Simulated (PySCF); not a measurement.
A side-by-side comparison of computed properties.

First species: CH8BN3.
Geometry (PBE0-D3(BJ)/def2-SVP, Å), atoms numbered from 1 in this order:
```
atom  x, y, z in Å
C1     1.8098    0.2642    0.3171
N2     0.6304   -0.5480    0.3679
B3    -0.6702   -0.1709   -0.0971
N4    -1.7342   -1.1264   -0.0567
N5    -0.8923    1.1442   -0.6128
H6     2.7198   -0.3456    0.1848
H7     1.9717    0.8938    1.2169
H8     1.7632    0.9429   -0.5497
H9     0.7223   -1.3975    0.9072
H10   -2.6714   -0.9101   -0.3607
H11   -1.5673   -2.1170    0.0380
H12   -0.2873    1.9194   -0.3874
H13   -1.7869    1.4354   -0.9771
```

Second species: Hf(C5H4Et)Cl3, C7H9Cl3Hf (singlet state).
SMILES: `CC[c-]12->[Hf+]345([Cl])([Cl])([Cl])<-[cH]([cH]->3[cH]->41)[cH]->52`

Levels: B3LYP/def2-SVPD for HOMO energy, LUMO energy, HOMO–LUMO gap and static isotropic polarisability; TDDFT B3LYP/def2-SVPD for lowest singlet excitation. Geometries: PBE0-D3(BJ)/def2-SVP. Each structure is a single optimised conformer of the isolated species (atoms past krypton carry core potentials, spin–orbit coupling is left out). Electronic properties by PySCF.

The conformers computed, where there is a choice (atom-mapped SMILES and torsion angles):
- `[CH3:1][NH:2][B:3]([NH2:4])[NH2:5]`: C1–N2–B3–N4 176°, H–N4–B3–N2 179°, H–N4–B3–N2 -18°, H–N5–B3–N2 -21°, H–N5–B3–N2 178°

(1) Which of the two has the higher HOMO energy, and by how much?

(2) Which has the higher S1 energy?

(3) Which has the higher HOMO–LUMO gap?

(4) Which of the two has the higher static isotropic polarisability, and by how much?

(5) Which has the higher LUMO energy?

Answers

(1) The first: -5.99 eV against -7.52 eV, a difference of 1.53 eV.

(2) The first: 5.10 eV against 4.57 eV, a difference of 0.53 eV.

(3) The first: 6.02 eV against 5.57 eV, a difference of 0.45 eV.

(4) The second: 156.2 au against 54.7 au, a difference of 101.5 au.

(5) The first: 0.03 eV against -1.95 eV, a difference of 1.98 eV.

On the first: No computed singlet falls in the visible range (750 to 380 nm, 1.65 to 3.26 eV); S1 lies 1.84 eV above its blue end. The principal polarisabilities are 43.8, 55.8 and 64.5 au; their mean is the isotropic value.

On the second: No computed singlet falls in the visible range (750 to 380 nm, 1.65 to 3.26 eV); S1 lies 1.31 eV above its blue end. The principal polarisabilities are 146.1, 147.7 and 174.7 au; their mean is the isotropic value. Atoms past krypton carry effective core potentials; spin–orbit coupling is left out.

Run times: of two timed runs behind this (TDDFT B3LYP/def2-SVPD; inputs of 13 to 20 atoms), the shorter took 13 s of wall time and the longer 4.1 min, on one thread of AMD EPYC or Arm Neoverse V2. The hosts were shared with other jobs, which can slow a run.
